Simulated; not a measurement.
Input:

Input:
```yaml
crystal:
  periodic: [false, false, false]
  atoms:
    - {symbol: Nb, position_ang: [-0.00000000, -0.00000000, -0.33977261]}
    - {symbol: F, position_ang: [0.00000000, 0.00000000, 1.54785298]}
basis:
  gaussian:
    orbitals: def2-TZVP
hamiltonian:
  xc: {name: HF}
magnetization: {spin_polarized: true, initial_magnetization: 4}
relax: {f_tol: 0.003, max_steps: 100}
```

**Question.** Predict the final energy.

**Answer.** -155.88210 Eh (HF/def2-TZVP). The basis has 71 functions.

The spin state was set by rule; other spins were not relaxed.
